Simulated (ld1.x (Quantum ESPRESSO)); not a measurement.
Nb ultrasoft: all-electron and pseudo phase curves

Nb, ultrasoft, made with ld1.x (Quantum ESPRESSO) 7.5 (Wu–Cohen, scalar-relativistic). Core [Ar] 3d10, reference 4s2 4p6 4d4 5s1 5p0. Waves: 4s (bound): rcut 1.50, rcutus 1.75 bohr; 5s (bound): rcut 1.50, rcutus 1.75 bohr; 4p (bound): rcut 1.75, rcutus 1.95 bohr; 5p (bound, empty): rcut 1.75, rcutus 1.95 bohr; 4d (bound): rcut 2.50, rcutus 2.65 bohr; 4d channel at 0.1 Ry: rcut 2.50, rcutus 2.65 bohr. Local part: all-electron potential smoothed inside 2.05 bohr (lloc = -1). Core correction: Bessel-smoothed model core inside 0.80 bohr. Augmentation charge: PSQ, radius 1.55 bohr.

The phase is arctan(r·u′/u) with u = r·R(r), unwrapped; energies in Ry, scanned from -6 to 5 Ry. A pole is an energy at which the radial function vanishes at the test radius. The pseudo phase is shifted by a multiple of π to meet the all-electron one at the reference energy, and phase errors are pseudo minus all-electron; the curves can meet again beyond the range given. Levels narrower than the energy grid can be missing from the lists of poles.

```
channel  radius (bohr)  reference energy (Ry)  poles, all-electron       poles, pseudo  unbroken range about the reference energy with phases within 0.05 rad  phase error 1 Ry above the reference energy (rad)
      s           2.91                  -0.30          -4.27, 1.90  -4.27, -1.61, 1.91                                                            -1.6 to 4.6                                             +0.000
      p           2.91                  -0.08          -2.48, 2.96         -2.48, 2.65                                                              below 3.0                                             -0.012
      d           2.91                  -0.22           0.19, 4.95                0.19                                                        the whole range                                             -0.000
```

The ghost test of this file was not conclusive. Its overlap operator is not positive definite in a basis up to 400 Ry (lowest eigenvalue s -0.18), so the file is unfit for use: the generalised eigenproblem breaks down once the basis is large enough, and its test numbers describe a broken file.

Phases in the d channel:

| E (Ry) | all-electron | pseudo |
| --- | --- | --- |
| -6.00 | 1.430 | 1.430 |
| -5.48 | 1.423 | 1.423 |
| -4.96 | 1.415 | 1.415 |
| -4.44 | 1.406 | 1.406 |
| -3.92 | 1.395 | 1.395 |
| -3.40 | 1.382 | 1.382 |
| -2.88 | 1.364 | 1.364 |
| -2.36 | 1.340 | 1.340 |
| -1.84 | 1.304 | 1.304 |
| -1.32 | 1.240 | 1.240 |
| -0.80 | 1.065 | 1.065 |
| -0.28 | -0.600 | -0.600 |
| 0.24 | -1.595 | -1.595 |
| 0.76 | -1.773 | -1.773 |
| 1.28 | -1.939 | -1.939 |
| 1.80 | -2.306 | -2.302 |
| 2.32 | -3.497 | -3.474 |
| 2.84 | -4.280 | -4.267 |
| 3.36 | -4.504 | -4.495 |
| 3.88 | -4.605 | -4.597 |
| 4.40 | -4.666 | -4.657 |
| 4.92 | -4.710 | -4.699 |

Cost: the calculation behind this took 4.5 s of wall time on one thread (processor not recorded).
